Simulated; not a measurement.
Species: the argon ion Ar4+. Configuration: [Ne] 3s2 3p2.

Calculated with a radial shooting solver on a logarithmic mesh with Libxc functionals: scalar-relativistic Kohn-Sham, LDA (Slater exchange, Perdew-Wang correlation), spin-polarised, spherical densities, finite nucleus; open shells are filled with parallel spins first; Fermi nuclear charge, rms radius 3.4274 fm.

Energy parts (hartree):
total: -522.52570
kinetic: 525.03831
electron-nucleus: -1214.39586
Hartree: 194.27677
exchange-correlation: -27.44492

Orbitals (lengths in bohr, moments of r in powers of bohr; <r^-3> diverges for s and p1/2):
orbital  occ.  eigenvalue (hartree)  <r^-3>     <r^2>
1s up       1             -116.9120       -  0.009935
1s down     1             -116.8890       -  0.009933
2s up       1             -13.37808       -    0.2038
2s down     1             -13.35310       -    0.2032
2p up       3             -10.96543   127.7    0.1753
2p down     3             -10.93475   127.7    0.1748
3s up       1              -3.04543       -     1.787
3s down     1              -2.92732       -     1.812
3p up       2              -2.45762   16.14     2.037
3p down     0              -2.34411   15.86     2.086
3d up       0              -1.60622   1.251     2.561
3d down     0              -1.50610   1.221     2.708
4s up       0              -1.14827       -     8.714
4s down     0              -1.11599       -     9.091

The highest occupied level is 3p up at -66.875 eV. For comparison, the ionisation energy in NIST's Atomic Spectra Database is 74.8 eV (semi-empirical). In exact Kohn-Sham theory the highest level is minus the ionisation energy, but local and semilocal functionals leave it too shallow, through self-interaction and a potential that decays too fast; potentials with the right tail come closer. The electron density at the nucleus is 4332 e/bohr^3 (large components only).

Cost: the calculation behind this took 0.1 s on one thread (processor not recorded).
